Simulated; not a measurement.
All-electron atom: Nd II in [Kr] 4d10 4f4 5s2 5p5 6s1 6p1 (not the ground configuration).

All-electron calculation, Dirac Kohn-Sham, PBEsol, spin-unpolarised, spherical densities, point nucleus; open shells fill j = l - 1/2 first. Program: a radial shooting solver on a logarithmic mesh with Libxc functionals.

Energy parts (hartree):
total: -9625.3197
kinetic: 10380.6667
electron-nucleus: -23499.5005
Hartree: 3712.6796
exchange-correlation: -219.1655

Orbitals (lengths in bohr, moments of r in powers of bohr; <r^-3> diverges for s and p1/2; r(90%) holds 90 % of the orbital's charge):
[
 {"orbital": "1s1/2", "occ.": "2", "eigenvalue (hartree)": "-1593.297", "<1/r>": "66.04", "<r^-3>": "-", "r(90%)": "0.0427"},
 {"orbital": "2s1/2", "occ.": "2", "eigenvalue (hartree)": "-257.9495", "<1/r>": "15.63", "<r^-3>": "-", "r(90%)": "0.156"},
 {"orbital": "2p1/2", "occ.": "2", "eigenvalue (hartree)": "-244.0774", "<1/r>": "15.61", "<r^-3>": "-", "r(90%)": "0.139"},
 {"orbital": "2p3/2", "occ.": "4", "eigenvalue (hartree)": "-224.9768", "<1/r>": "14.03", "<r^-3>": "7947", "r(90%)": "0.147"},
 {"orbital": "3s1/2", "occ.": "2", "eigenvalue (hartree)": "-56.27062", "<1/r>": "5.662", "<r^-3>": "-", "r(90%)": "0.391"},
 {"orbital": "3p1/2", "occ.": "2", "eigenvalue (hartree)": "-50.34650", "<1/r>": "5.576", "<r^-3>": "-", "r(90%)": "0.384"},
 {"orbital": "3p3/2", "occ.": "4", "eigenvalue (hartree)": "-46.53400", "<1/r>": "5.180", "<r^-3>": "1632", "r(90%)": "0.402"},
 {"orbital": "3d3/2", "occ.": "4", "eigenvalue (hartree)": "-36.21276", "<1/r>": "5.051", "<r^-3>": "270.1", "r(90%)": "0.375"},
 {"orbital": "3d5/2", "occ.": "6", "eigenvalue (hartree)": "-35.38826", "<1/r>": "4.951", "<r^-3>": "243.9", "r(90%)": "0.380"},
 {"orbital": "4s1/2", "occ.": "2", "eigenvalue (hartree)": "-11.51343", "<1/r>": "2.352", "<r^-3>": "-", "r(90%)": "0.874"},
 {"orbital": "4p1/2", "occ.": "2", "eigenvalue (hartree)": "-9.27916", "<1/r>": "2.247", "<r^-3>": "-", "r(90%)": "0.909"},
 {"orbital": "4p3/2", "occ.": "4", "eigenvalue (hartree)": "-8.45163", "<1/r>": "2.114", "<r^-3>": "355.0", "r(90%)": "0.950"},
 {"orbital": "4d3/2", "occ.": "4", "eigenvalue (hartree)": "-4.78028", "<1/r>": "1.893", "<r^-3>": "48.93", "r(90%)": "1.06"},
 {"orbital": "4d5/2", "occ.": "6", "eigenvalue (hartree)": "-4.63423", "<1/r>": "1.860", "<r^-3>": "43.67", "r(90%)": "1.07"},
 {"orbital": "5s1/2", "occ.": "2", "eigenvalue (hartree)": "-1.89393", "<1/r>": "0.9124", "<r^-3>": "-", "r(90%)": "2.09"},
 {"orbital": "5p1/2", "occ.": "2", "eigenvalue (hartree)": "-1.28584", "<1/r>": "0.8074", "<r^-3>": "-", "r(90%)": "2.37"},
 {"orbital": "5p3/2", "occ.": "3", "eigenvalue (hartree)": "-1.16790", "<1/r>": "0.7621", "<r^-3>": "50.21", "r(90%)": "2.49"},
 {"orbital": "4f5/2", "occ.": "4", "eigenvalue (hartree)": "-0.48296", "<1/r>": "1.283", "<r^-3>": "5.140", "r(90%)": "1.82"},
 {"orbital": "4f7/2", "occ.": "0", "eigenvalue (hartree)": "-0.46756", "<1/r>": "1.269", "<r^-3>": "4.975", "r(90%)": "1.85"},
 {"orbital": "5d3/2", "occ.": "0", "eigenvalue (hartree)": "-0.39189", "<1/r>": "0.5115", "<r^-3>": "3.507", "r(90%)": "3.91"},
 {"orbital": "5d5/2", "occ.": "0", "eigenvalue (hartree)": "-0.38164", "<1/r>": "0.5016", "<r^-3>": "3.092", "r(90%)": "3.98"},
 {"orbital": "6s1/2", "occ.": "1", "eigenvalue (hartree)": "-0.37312", "<1/r>": "0.3380", "<r^-3>": "-", "r(90%)": "5.36"},
 {"orbital": "6p1/2", "occ.": "1", "eigenvalue (hartree)": "-0.25455", "<1/r>": "0.2810", "<r^-3>": "-", "r(90%)": "6.41"},
 {"orbital": "6p3/2", "occ.": "0", "eigenvalue (hartree)": "-0.24050", "<1/r>": "0.2699", "<r^-3>": "6.089", "r(90%)": "6.65"},
 {"orbital": "7s1/2", "occ.": "0", "eigenvalue (hartree)": "-0.11607", "<1/r>": "0.1607", "<r^-3>": "-", "r(90%)": "11.4"}
]

The highest occupied level is 6p1/2 at -6.927 eV. The configuration is held as typed, so some empty levels lie below it. Summed over all electrons, <r^2> = 75.39 bohr^2, which gives a Langevin (diamagnetic) susceptibility term of -59.7 x 10^-6 cm^3/mol.

Run time: the calculation behind this took 0.27 s on one thread (processor not recorded).
